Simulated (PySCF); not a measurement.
Screening by computed properties: pick the candidate that meets the target.

Species are written as SMILES; each is one conformer at its optimised geometry, gas phase, non-relativistic unless stated; the electronic structure was computed with PySCF and density fitting.

Dipoles, sizes and rotational constants follow the conformer. The torsions of the flexible species, by atom-mapped SMILES:
- `[N:1]#[C:2][CH2:3][Si@H:4]([NH2:5])[NH:6][SiH3:7]`: C2–C3–Si4–N5 -56°, C3–Si4–N6–Si7 -74°, H–N5–Si4–C3 -178°, H–N5–Si4–C3 45°
- `[N:1]#[C:2][SiH2:3][CH2:4][NH:5][SiH2:6][NH2:7]`: C2–Si3–C4–N5 180°, Si3–C4–N5–Si6 152°, C4–N5–Si6–N7 178°, H–N7–Si6–N5 -177°, H–N7–Si6–N5 50°
- `[F:1][CH:2]([F:3])[CH2:4][n:5]1[cH:6][cH:7][cH:8][cH:9]1`: F1–C2–C4–N5 78°, C2–C4–N5–C6 95°
- `[CH3:1][SiH2:2]/[C:3]([F:4])=[CH:5]/[C:6]([F:7])([F:8])[F:9]`: C1–Si2–C3–F4 64°, C3–C5–C6–F7 59°
- `[CH2:1]=[CH:2][CH2:3][C@@H:4]([CH3:5])[SiH2:6][Cl:7]`: C1–C2–C3–C4 -111°, C2–C3–C4–C5 -65°, C3–C4–Si6–Cl7 53°

The conformers of `N#C[C@@H]1C[C@H](F)C[C@@H]1F` aren't listed.

(1) Wanted: smallest rotational constant above 1 GHz (GFN2-xTB) and HOMO energy above -8.7 eV (CAM-B3LYP/def2-SVPD), at GFN2-xTB geometries. Which candidate meets both?
A. `FC(F)Cn1cccc1`
B. `CC1=C(C)N=CP=C1`
C. `N#CC[Si@H](N)N[SiH3]`
D. `N#C[SiH2]CN[SiH2]N`
E. `C[SiH2]/C(F)=C/C(F)(F)F`

(2) Wanted: HOMO–LUMO gap below 7.7 eV (CAM-B3LYP/def2-SVPD) and lowest triplet excitation (Tamm–Dancoff) below 6.3 eV (TDA CAM-B3LYP/def2-SVPD), at GFN2-xTB geometries. Which candidate meets both?
A. `N#C[C@@H]1C[C@H](F)C[C@@H]1F`
B. `Cc1cpcnc1C`
C. `c1(oc(pc1)[SiH3])F`
D. `N#C[SiH2]CN[SiH2]N`
E. `N#CC[Si@H](N)N[SiH3]`

(3) Wanted: dipole moment between 1 D and 2 D (CAM-B3LYP/def2-SVPD) and static isotropic polarisability above 90 au (CAM-B3LYP/def2-SVPD), at GFN2-xTB geometries. Which candidate meets both?
A. `N[Si@H](N[SiH3])CC#N`
B. `N#C[SiH2]CN[SiH2]N`
C. `c1cn(CC(F)F)cc1`
D. `CC1=C(C)N=CP=C1`
E. `Fc1cpc([SiH3])o1`
F. `C(C=C)[C@H]([SiH2]Cl)C`

(4) Wanted: electronic spatial extent ⟨r²⟩ about the centre of nuclear charge between 1400 bohr² and 1700 bohr² (CAM-B3LYP/def2-SVPD) and lowest singlet excitation above 6 eV (TDDFT CAM-B3LYP/def2-SVPD), at GFN2-xTB geometries. Which candidate meets both?
A. `N#CC[Si@H](N)N[SiH3]`
B. `Fc1cpc([SiH3])o1`
C. `FC(F)Cn1cccc1`
D. `N#C[SiH2]CN[SiH2]N`
E. `C[SiH2]/C(=C/C(F)(F)F)F`
F. `Cc1ncpcc1C`

Results:

(1) B. Computed values:
| species | smallest rotational constant | HOMO energy |
| --- | --- | --- |
| N#C[SiH2]CN[SiH2]N | 0.533 GHz | -8.49 eV |
| C[SiH2]/C(F)=C/C(F)(F)F | 0.619 GHz | -9.77 eV |
| N#CC[Si@H](N)N[SiH3] | 0.732 GHz | -9.00 eV |
| FC(F)Cn1cccc1 | 0.837 GHz | -7.69 eV |
| CC1=C(C)N=CP=C1 | 1.044 GHz | -8.15 eV |

(2) B. Computed values:
| species | HOMO–LUMO gap | lowest triplet excitation (Tamm–Dancoff) |
| --- | --- | --- |
| Cc1cpcnc1C | 7.63 eV | 3.13 eV |
| c1(oc(pc1)[SiH3])F | 7.80 eV | 2.96 eV |
| N#C[SiH2]CN[SiH2]N | 8.98 eV | 5.60 eV |
| N#CC[Si@H](N)N[SiH3] | 9.70 eV | 6.08 eV |
| N#C[C@@H]1C[C@H](F)C[C@@H]1F | 11.52 eV | 6.47 eV |

(3) F. Computed values:
```
               species  dipole moment  static isotropic polarisability
      Fc1cpc([SiH3])o1         0.50 D                          87.2 au
       c1cn(CC(F)F)cc1         1.38 D                          76.5 au
C(C=C)[C@H]([SiH2]Cl)C         1.83 D                          97.2 au
       CC1=C(C)N=CP=C1         2.48 D                         101.3 au
  N[Si@H](N[SiH3])CC#N         4.11 D                          92.4 au
    N#C[SiH2]CN[SiH2]N         4.64 D                          95.4 au
```

(4) A. Computed values:
```
                species  electronic spatial extent ⟨r²⟩ about the centre of nuclear charge  lowest singlet excitation
             Cc1ncpcc1C                                                         1115 bohr²                    4.03 eV
       Fc1cpc([SiH3])o1                                                         1144 bohr²                    5.00 eV
          FC(F)Cn1cccc1                                                         1310 bohr²                    6.19 eV
   N#CC[Si@H](N)N[SiH3]                                                         1530 bohr²                    6.39 eV
C[SiH2]/C(=C/C(F)(F)F)F                                                         1814 bohr²                    6.93 eV
     N#C[SiH2]CN[SiH2]N                                                         1996 bohr²                    5.85 eV
```

Timing: 8 timed runs behind this (TDDFT CAM-B3LYP/def2-SVPD; inputs of 11 to 18 atoms) needed 33 s to 2.3 min of wall time each (median 88 s), on one thread of various Arm Neoverse processors (where recorded). Some hosts were shared with other jobs.
